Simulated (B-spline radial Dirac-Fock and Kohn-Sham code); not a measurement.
## Binding energies of Fr¹²⁺

System: francium as Fr¹²⁺ in the configuration [Xe] 4f14 5d7; nuclear rms radius 5.6951 fm (A = 223).

Level of theory: Dirac-Fock ΔSCF + Breit + QED; a radial B-spline solver. Correlation and solid-state effects are left out. Energies are counted from the vacuum level. Subshells whose hole state is unreliable or did not converge are left out.

All terms are in eV, carry their sign (relaxation lowers the binding energy) and add up to the binding energy; ⟨r⟩ is the mean radius of the orbital in the initial state.

```
subshell  −ε (Koopmans)  relaxation    Gaunt  retardation  self-energy  vacuum polarisation  binding energy  ⟨r⟩ (bohr)
       K       102038.3      -93.50  -437.10        41.73      -273.17                63.04        101339.4       0.015
      L1        18988.6      -53.74   -51.53         3.90       -43.03                 9.48         18853.7       0.061
      L2        18254.0      -59.12   -87.50         8.73        -2.66                 0.88         18114.3       0.050
      L3        15340.8      -54.08   -56.99        13.13        -3.80                -0.30         15238.8       0.060
      M1         4910.3      -27.88    -9.91         0.72       -10.08                 2.19          4865.3       0.160
      M2         4578.8      -29.30   -17.03         1.43        -0.87                 0.22          4533.2       0.151
      M3         3910.0      -26.55   -10.66         2.60        -0.99                -0.09          3874.3       0.168
      M5         3241.1      -29.06    -5.28         0.79         0.30                -0.09          3207.8       0.151
      N1         1378.3       -9.80    -2.21         0.16        -2.62                 0.57          1364.4       0.350
      N2         1230.6       -9.87    -3.87         0.32        -0.18                 0.05          1217.0       0.349
      N3         1059.0       -8.46    -2.20         0.61        -0.21                -0.03          1048.7       0.383
      N5          787.8       -8.25    -0.67         0.12         0.10                -0.03           779.1       0.394
      N6          474.4       -8.64     0.11        -0.07         0.15                -0.02           465.9       0.391
      N7          466.5       -8.42     0.34        -0.07         0.12                -0.02           458.5       0.397
      O1          436.4       -1.69    -0.49         0.03        -0.62                 0.14           433.8       0.745
      O2          378.2       -1.57    -0.81         0.06        -0.03                 0.01           375.8       0.776
      O3          339.2       -1.23    -0.44         0.13        -0.04                -0.01           337.6       0.844
    O4,5          249.3       -0.91    -0.11         0.02         0.03                -0.01           248.3       0.961
```

For the deepest level, K (1s), the Breit terms make up -0.390 % of the binding energy, QED -0.207 % and orbital relaxation -0.092 %.

Spin-orbit splittings: 2p 2875.5 eV, 3p 658.9 eV, 4p 168.4 eV, 4f 7.41 eV, 5p 38.24 eV.

Going to the tabulated ground configuration of the next ion removes an electron from O4,5 (5d), computed at 248.3 eV. NIST lists 245 ± 3 eV as the ionisation energy of this species (theoretical), -3.29 eV from the computed value. Where a p, d or f shell is open in either ion the computed value averages over both j values and all terms, while the table refers to the lowest levels; that difference holds spin-orbit splitting (largest in heavy or highly charged ions), term energies where several electrons share open shells, and correlation, and it can reach 10 % or more.
